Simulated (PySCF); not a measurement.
CH9Ge3N.
SMILES: `[H]/N=[CH]\[GeH]([GeH3])[GeH3]`

Torsions of this conformer, `[H]/[N:1]=[CH:2]\[GeH:3]([GeH3:4])[GeH3:5]`: N1–C2–Ge3–Ge4 -113°.

The closed-shell ground state was solved at several levels (PySCF, density fitting, gas phase). Geometry: PBE0-D3(BJ)/def2-SVP, one conformer, isolated molecule. Relativistic effects, spin–orbit coupling among them, are left out although an element past zinc is present.

```csv
level,basis functions,total energy (Eh),HOMO (eV),LUMO (eV),gap (eV),dipole (D)
B3LYP/pcJ-1 (pcSseg-1 on Ge),267,-6328.7734,-6.93,-1.18,5.75,1.83
CAM-B3LYP/def2-SVPD,226,-6328.7136,-8.51,0.04,8.55,2.03
KT3/pcSseg-1,202,-6354.0967,-5.97,-1.92,4.05,1.64
```

Task: What might PBE0/pcSseg-1 (202 basis functions) give for the same quantities?

Result: Total energy -6327.6855 Eh, HOMO -7.16 eV, LUMO -0.97 eV, gap 6.19 eV, dipole 1.88 D.

Task: Over all these levels, which gives the widest orbital gap and which the narrowest?

Result: CAM-B3LYP/def2-SVPD (range-separated hybrid) has the widest, 8.55 eV, and KT3/pcSseg-1 (GGA) the narrowest, 4.05 eV. Functional and basis both differ between the two, so the spread mixes both effects.

Task: How far do the dipole and the HOMO energy spread over the levels?

Result: The dipole runs from 1.64 to 2.03 D (mean 1.85 D) and the HOMO from -8.51 to -5.97 eV.

Run times: 4 timed runs behind this (inputs of 14 atoms) needed 68 s to 6.7 min of wall time each, on one thread of Arm Neoverse N1. Among them: PBE0/pcSseg-1 NMR shielding, 68 s; KT3/pcSseg-1 NMR shielding, 73 s; TDDFT CAM-B3LYP/def2-SVPD, 6.7 min. This isn't a like-for-like benchmark. The hosts were shared with other jobs, which can slow a run.
